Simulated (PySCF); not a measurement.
ECD: `C[C@@H]1CO[C@H](C)C1=O`, C₆H₁₀O₂

Geometry (Å), atoms numbered from 1 in this order:
```xyz
18

C    -2.0705    0.4985    0.6406
C    -1.1118    0.0924   -0.4705
C    -0.5225   -1.3164   -0.3509
O     0.7634   -1.2616   -0.9407
C     1.3179    0.0145   -0.6914
C     2.1990    0.0531    0.5636
C     0.1370    0.9577   -0.5119
O     0.1927    2.1501   -0.3986
H    -2.3242    1.5503    0.5343
H    -1.6090    0.3527    1.6151
H    -2.9815   -0.0932    0.5940
H    -1.6065    0.2116   -1.4413
H    -1.0905   -2.0765   -0.8880
H    -0.4494   -1.6095    0.7071
H     1.9160    0.2941   -1.5654
H     3.0329   -0.6333    0.4459
H     1.6242   -0.2407    1.4389
H     2.5740    1.0624    0.7077
```

Computed with TDDFT LC-wPBE/def2-SVPD circular dichroism and optical rotation, one conformer, gas phase (PySCF 2.14.0). Geometry: GFN2-xTB.

What are the CIP labels of the stereocentres?

C2 R, C5 R.

List the lowest 8 singlet excitations with oscillator and rotatory strengths.

Rotatory strengths R in 10⁻⁴⁰ esu² cm², velocity form and length form (origin at the centre of mass); f in length form.
| state | E (eV) | λ (nm) | f | R (velocity) | R (length) | main |
| --- | --- | --- | --- | --- | --- | --- |
| 1 | 4.27 | 291 | 0.0005 | -1.1 | -1.2 | HOMO→LUMO 0.78, HOMO→LUMO+1 0.08 |
| 2 | 6.73 | 184 | 0.013 | +7.5 | +7.8 | HOMO−1→LUMO 0.85, HOMO→LUMO 0.08 |
| 3 | 7.86 | 158 | 0.012 | +5.3 | +5.1 | HOMO→LUMO+1 0.48, HOMO→LUMO+4 0.19 |
| 4 | 8.16 | 152 | 0.006 | +0.3 | +0.5 | HOMO−1→LUMO+1 0.29, HOMO−1→LUMO+2 0.22 |
| 5 | 8.35 | 149 | 0.034 | +3.7 | +4.0 | HOMO−2→LUMO 0.84 |
| 6 | 8.51 | 146 | 0.009 | +3.2 | +4.0 | HOMO→LUMO+3 0.35, HOMO→LUMO+2 0.21 |
| 7 | 8.66 | 143 | 0.043 | -32.9 | -33.7 | HOMO−3→LUMO 0.49 |
| 8 | 8.80 | 141 | 0.022 | -10.4 | -10.8 | HOMO−4→LUMO 0.27, HOMO−6→LUMO 0.11 |

Among the states computed, the strongest CD band (largest |R|) is state 7. The largest dissymmetry factor in size, g = 4R/(D+G), with D and G the electric and magnetic dipole strengths, is -0.014 for state 1 (velocity form, f = 0.0005), among bands with |R| over 0.5. The mirror image has the same energies and oscillator strengths and all R with the opposite sign.

The PySCF run behind this (18 atoms in its input) needed 51 s of wall time on one thread of AMD EPYC 9R45, with a peak memory of 1 GiB. The host was shared with other jobs.
